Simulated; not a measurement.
Exchange energies: the exact (Fock) value of the Kohn-Sham orbitals and density-functional approximations, in hartree. Species: K [Ar] 4s1; Ag+ [Kr] 4d10; He+ 1s1. Calculated with a radial shooting solver on a logarithmic mesh with Libxc functionals: non-relativistic Kohn-Sham, PBE, spin-polarised, spherical densities, point nucleus. Every spin shell is full or empty, so the densities are truly spherical. Functionals are evaluated on that one density, not self-consistently.

\begin{tabular}{lrrr}
functional & K & Ag+ & He+ \\ \hline
exact & -32.6482 & -143.764 & -0.618988 \\
LDA & -30.202 & -136.63 & -0.53152 \\
B88 & -32.643 & -143.83 & -0.61480 \\
PBE & -32.475 & -143.17 & -0.60738 \\
revPBE & -32.591 & -143.38 & -0.61646 \\
WC & -32.165 & -142.52 & -0.59511 \\
AM05 & -30.482 & -137.14 & -0.55143 \\
SOGGA & -31.551 & -140.44 & -0.57944 \\
EV93 & -32.947 & -143.43 & -0.64371 \\
TPSS & -32.701 & -143.42 & -0.61969 \\
revTPSS & -32.471 & -142.49 & -0.61957 \\
SCAN & -32.743 & -144.04 & -0.61966 \\
r2SCAN & -32.650 & -143.66 & -0.61966 \\
Tao-Mo & -32.575 & -142.65 & -0.61993 \\
\end{tabular}

Time and hardware: 3 timed runs behind this took 0.11 to 0.31 s of wall time each, on one thread (processor not recorded).
